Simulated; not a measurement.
Ideal-gas functions of C$_{2}$H$_{5}$BO, SMILES `OC1BC1` at 800 K and 1 bar, from a frequency run at PBE0-D4/def2-TZVP.

Molar mass 55.87 g/mol, point group C1 (symmetry number 1), electronic degeneracy 1, moments of inertia 28.039, 73.191, 86.086 u Å². Harmonic wavenumbers (cm⁻¹, unscaled): 236, 287, 373, 473, 664, 734, 830, 907, 934, 987, 1079, 1138, 1221, 1260, 1367, 1450, 2736, 3069, 3096, 3201, 3828.

Use S(trans) = R[1.5 ln M + 2.5 ln T − 1.1517]; rotational temperatures θ = 24.2544 K / I; S(rot) = R[ln(√π/σ · √(T³/θAθBθC)) + 1.5]; for each mode x = 1.438777 ν̃/T, S = R[x/(eˣ − 1) − ln(1 − e⁻ˣ)] and H = RT x/(eˣ − 1); 1 cm⁻¹ = 0.0119627 kJ/mol; R = 8.31446 J/(mol·K).

Q: By hand: the entropy, in J/(mol·K).

A: Translation 179.5. Rotation: θ = 0.865, 0.3314, 0.2817 K, giving 111.1. Vibration, mode by mode: 15.50, 13.90, 11.79, 9.91, 7.32, 6.58, 5.71, 5.11, 4.92, 4.56, 4.00, 3.67, 3.27, 3.09, 2.66, 2.36, 0.36, 0.22, 0.21, 0.18, 0.07, in all 105.4. Electronic 0.0. Sum 396.0 J/(mol·K).

Q: By hand: H − E and G − E in kJ/mol, counted from the electronic energy.

A: Zero-point energy ½ × 29870 × 0.0119627 = 178.7; thermal vibration 47.8; translation, rotation and pV give 4 RT = 26.6. H − E = 253.1 kJ/mol, and G − E = 253.1 − 800 × 396.0/1000 = -63.7 kJ/mol.

Vibration gives 27 % of the entropy. The sum counts one conformer and one mirror image; others add a mixing term.

Wall-clock times of runs on this molecule (9 atoms): PBE0-D4/def2-TZVP relaxation, 24 s; PBE0-D4/def2-TZVP vibrational analysis, 1.7 min. They ran on 2 threads of Arm Neoverse V1. The hosts were shared, so the times are rough. The program was a development build.
